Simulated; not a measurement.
Reaction (formal exchange of groups at a B–N bond): `OBNCS` + ethane → `BO` + `CCNCS`

Isolated molecules relaxed with PBE0-D4/def2-TZVP; ΔE leaves out vibrations. CBS: MP2 limit from def2 TZ/QZ plus the TZ coupled-cluster correction, frozen cores. This one scheme is used for every species. DFT in def2-TZVPP. Each species was taken in one conformer, which may not be the lowest.

`OBNCS`:

Cartesian coordinates in Å:
```
O 1.631 -0.459 -1.111
B 0.702 -1.229 -0.484
N -0.460 -0.700 0.131
C -0.945 0.645 0.080
S 0.246 1.931 0.603
H 1.512 0.484 -0.937
H 0.871 -2.414 -0.446
H -1.062 -1.336 0.625
H -1.203 0.957 -0.938
H -1.845 0.739 0.687
H 0.552 1.381 1.789
```

`CC`:

```xyz
8

C     0.648   -0.255   -0.304
C    -0.648    0.255    0.304
H     1.448    0.484   -0.214
H     0.988   -1.168    0.189
H     0.528   -0.480   -1.366
H    -1.448   -0.484    0.214
H    -0.987    1.168   -0.189
H    -0.528    0.480    1.366
```

`BO`:

```xyz
5

B    -0.221    0.185   -0.307
O     0.667   -0.677    0.228
H    -0.367    0.141   -1.494
H    -0.827    0.952    0.391
H     0.747   -0.601    1.182
```

`CCNCS`:

Z-matrix (Å, degrees):
```
C
C 1 1.523
H 1 1.093 2 112.0
H 1 1.093 2 110.7 3 -119.8
H 1 1.094 2 110.9 3 120.6
N 2 1.452 1 116.3 3 -62.3
H 2 1.094 1 109.5 3 176.0
H 2 1.096 1 109.7 3 59.9
C 6 1.438 2 114.8 1 64.0
H 6 1.013 2 111.3 1 -61.7
S 9 1.805 6 111.8 2 178.1
H 9 1.101 6 115.5 2 -63.9
H 9 1.093 6 108.7 2 56.5
H 11 1.343 9 95.9 6 -56.2
```

| species | PBE-D4 energy (Eh) |
| --- | --- |
| `OBNCS` | -594.50470 |
| `CC` | -79.73541 |
| `BO` | -101.82042 |
| `CCNCS` | -572.34945 |

Q: Work out ΔE.

A: ΔE = (-101.82042) + (-572.34945) − (-594.50470) − (-79.73541) = 0.07024 Eh = +44.1 kcal/mol. CCSD(T)/CBS gives +42.7 kcal/mol.

Largest T1 diagnostic among the species: 0.014.

In def2-TZVPP, CCSD(T) changes the Hartree–Fock value by +0.8 kcal/mol (the triples alone add +0.2 kcal/mol) and MP2 changes it by +1.5 kcal/mol.

Wall times of runs on species here (5 to 14 atoms): PBE-D4/def2-TZVPP single point (4 runs), 0.75 to 3.4 s each on 2 to 4 threads; PBE0-D4/def2-TZVPP single point (4 runs), 0.65 to 4 s each on 2 to 4 threads; PBE0-D4/def2-TZVP relaxation (4 runs), 2.7 to 35 s each on 2 to 4 threads; PBE0-D4/def2-TZVP vibrational analysis (2 runs), 13 to 20 s each on 2 threads; CCSD(T)/def2-TZVPP single point (4 runs), 2.5 s to 5.8 min each on 2 to 4 threads. They ran on Arm Neoverse V1 or Arm Neoverse V2 (where recorded). Some hosts were shared, so the times are rough. The program was a development build.
